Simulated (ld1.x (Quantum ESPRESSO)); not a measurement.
## Eu TM: all-electron and pseudo phase curves

- Element: europium (Eu)
- Generator: ld1.x (Quantum ESPRESSO) 7.5
- Type: norm-conserving Troullier–Martins (Kleinman–Bylander form)
- Functional: PBE
- Relativity: scalar-relativistic
- Frozen core: [Kr] 4d10
- Valence charge: 17
- Reference configuration: 4f7 5s2 5p6 5d0 6s2 6p0
- Partial waves: 5s (bound): rc 1.80 bohr; 5p (bound): rc 2.50 bohr; 5d (bound, empty): rc 3.25 bohr; 4f (bound): rc 1.35 bohr
- Local potential: all-electron potential smoothed inside 2.75 bohr (lloc = -2)
- Core correction: none

Occupied shells without a wave of their own: 6s. They enter only through the test configuration that unscreens the potential.

The phase is arctan(r·u′/u) with u = r·R(r), unwrapped; energies in Ry, scanned from -5 to 5 Ry. A pole is an energy at which the radial function vanishes at the test radius. The pseudo phase is shifted by a multiple of π to meet the all-electron one at the reference energy, and phase errors are pseudo minus all-electron; the curves can meet again beyond the range given. Levels narrower than the energy grid can be missing from the lists of poles.

| channel | radius (bohr) | reference energy (Ry) | poles, all-electron | poles, pseudo | unbroken range about the reference energy with phases within 0.05 rad | phase error 1 Ry above the reference energy (rad) |
| --- | --- | --- | --- | --- | --- | --- |
| s | 3.54 | -3.28 | -3.27, 1.15 | -3.27, 1.16, 4.90 | below -0.4 | +0.001 |
| p | 3.54 | -1.75 | -1.70, 2.09 | -1.70, 2.21 | below 0.1 | +0.003 |
| d | 3.54 | -0.11 | 0.31, 3.83 | 0.31, 4.09 | below 1.4 | +0.009 |
| f | 3.54 | -0.20 | -0.18, 2.42 | -0.18, 2.89 | below 0.6 | +0.101 |

Phases in the f channel:

```
E (Ry)  all-electron  pseudo
 -5.00         1.450   1.450
 -4.74         1.447   1.447
 -4.48         1.444   1.444
 -4.22         1.440   1.440
 -3.96         1.437   1.437
 -3.70         1.433   1.433
 -3.44         1.428   1.428
 -3.18         1.423   1.423
 -2.92         1.418   1.418
 -2.66         1.412   1.412
 -2.40         1.405   1.405
 -2.14         1.397   1.397
 -1.88         1.388   1.388
 -1.62         1.377   1.377
 -1.36         1.364   1.365
 -1.10         1.348   1.349
 -0.84         1.327   1.328
 -0.58         1.297   1.299
 -0.32         1.221   1.224
 -0.06        -1.845  -1.839
  0.20        -1.938  -1.927
  0.46        -2.049  -2.024
  0.72        -2.262  -2.192
  0.98        -2.804  -2.567
  1.24        -3.780  -3.384
  1.50        -4.297  -4.082
  1.76        -4.504  -4.378
  2.02        -4.612  -4.520
  2.28        -4.682  -4.602
  2.54        -4.736  -4.657
  2.80        -4.785  -4.700
  3.06        -4.837  -4.735
  3.32        -4.904  -4.768
  3.58        -5.009  -4.801
  3.84        -5.234  -4.838
  4.10        -5.967  -4.883
  4.36        -7.119  -4.947
  4.62        -7.497  -5.051
  4.88        -7.637  -5.266
```

The calculation behind this needed 4.1 s of wall time on one thread (processor not recorded).
